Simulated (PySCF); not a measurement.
**Correlation energy of Rn (radon, neutral)**

[Rn], closed-shell 1S. Computed with PySCF 2.14 in aug-cc-pVDZ-PP with ECP60MDF (5s4p3d, 32 functions), with a scalar-relativistic core potential. Frozen: 5s2 5p6 5d10; 8 electrons correlated.

```csv
level,correlation energy (mhartree)
CCSD,-99.07
(T),-1.43
CCSD(T),-100.50
CCSDT,-100.66
```

Diagnostics: T1 = 0.0071, D1 = 0.0103, largest double amplitude 0.035.

Cost of the coupled-cluster step: roughly 0.1 core-seconds, for 8 correlated electrons.

Iterations:

```
CC2 = 0
CCSD nocc = 4, nmo = 23
frozen orbitals [0, 1, 2, 3, 4, 5, 6, 7, 8]
max_cycle = 100
direct = 0
conv_tol = 1e-08
conv_tol_normt = 1e-06
diis_space = 8
diis_start_cycle = 0
Init t2, MP2 energy = -287.62892060474  E_corr(MP2) -0.09010041685058
Init E_corr(CCSD) = -0.09010041685087
cycle = 1  E_corr(CCSD) = -0.0972168207253621  dE = -0.00711640387  norm(t1,t2) = 0.023521
cycle = 2  E_corr(CCSD) = -0.0985876592163432  dE = -0.00137083849  norm(t1,t2) = 0.00662809
cycle = 3  E_corr(CCSD) = -0.0990704260051154  dE = -0.000482766789  norm(t1,t2) = 0.00240145
cycle = 4  E_corr(CCSD) = -0.099079150675257  dE = -8.72467014e-06  norm(t1,t2) = 0.000236392
cycle = 5  E_corr(CCSD) = -0.0990743350706981  dE = 4.81560456e-06  norm(t1,t2) = 7.03712e-05
cycle = 6  E_corr(CCSD) = -0.0990743450668684  dE = -9.99617025e-09  norm(t1,t2) = 1.00319e-05
cycle = 7  E_corr(CCSD) = -0.0990743811839444  dE = -3.6117076e-08  norm(t1,t2) = 1.17868e-06
cycle = 8  E_corr(CCSD) = -0.0990743757934625  dE = 5.39048185e-09  norm(t1,t2) = 1.83258e-07
CCSD converged
E(CCSD) = -287.6378945636833  E_corr = -0.09907437579346251
CCSD(T) correction = -0.00142794703333428
```
